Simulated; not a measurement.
The numbers below are computed, except where a source is named.
The seaborgium anion Sg- inside a hard spherical wall (all orbitals vanish at R), configuration held at [Rn] 5f14 6d5 7s2 and not refilled when levels cross. Code: a radial shooting solver on a logarithmic mesh with Libxc functionals. Model: scalar-relativistic Kohn-Sham, PBE, spin-unpolarised, spherical densities, point nucleus. Eigenvalues in eV, with the zero of energy where the potential of the charges vanishes at infinity; a dash marks a level that is unbound or too diffuse for the functional's potential to be trusted. A positive occupied level is held by the wall or, in an anion where self-interaction has pushed it up, behind a barrier. The pressure on the wall is -dE/dV.

[
 {"R (bohr)": "20", "E (hartree)": "-40534.2525", "kinetic (hartree)": "51909.228", "e(6p)": "-34.258", "e(5f)": "-23.609", "e(7s)": "-1.639", "e(6d)": "1.894", "e(7p, empty)": "-", "e(7d, empty)": "-", "pressure (GPa)": "0.00183"},
 {"R (bohr)": "6", "E (hartree)": "-40534.1176", "kinetic (hartree)": "51909.795", "e(6p)": "-29.752", "e(5f)": "-18.981", "e(7s)": "1.823", "e(6d)": "5.802", "e(7p, empty)": "8.506", "e(7d, empty)": "18.085", "pressure (GPa)": "7.82"},
 {"R (bohr)": "4", "E (hartree)": "-40533.2051", "kinetic (hartree)": "51913.385", "e(6p)": "-20.669", "e(5f)": "-9.150", "e(7s)": "12.226", "e(6d)": "14.888", "e(7p, empty)": "25.488", "e(7d, empty)": "47.649", "pressure (GPa)": "182"},
 {"R (bohr)": "3.5", "E (hartree)": "-40532.2915", "kinetic (hartree)": "51916.882", "e(6p)": "-15.669", "e(5f)": "-3.493", "e(7s)": "20.469", "e(6d)": "20.848", "e(7p, empty)": "38.456", "e(7d, empty)": "67.110", "pressure (GPa)": "498"},
 {"R (bohr)": "3", "E (hartree)": "-40530.2398", "kinetic (hartree)": "51924.911", "e(6p)": "-7.603", "e(5f)": "5.702", "e(7s)": "36.690", "e(6d)": "31.369", "e(7p, empty)": "62.759", "e(7d, empty)": "100.76", "pressure (GPa)": "1610"},
 {"R (bohr)": "2.5", "E (hartree)": "-40524.8702", "kinetic (hartree)": "51946.057", "e(6p)": "7.940", "e(5f)": "22.633", "e(7s)": "72.961", "e(6d)": "52.713", "e(7p, empty)": "113.12", "e(7d, empty)": "165.37", "pressure (GPa)": "6550"}
]

Run times: 6 timed runs behind this took 0.21 to 0.56 s of wall time each (median 0.23 s), on one thread (processor not recorded).
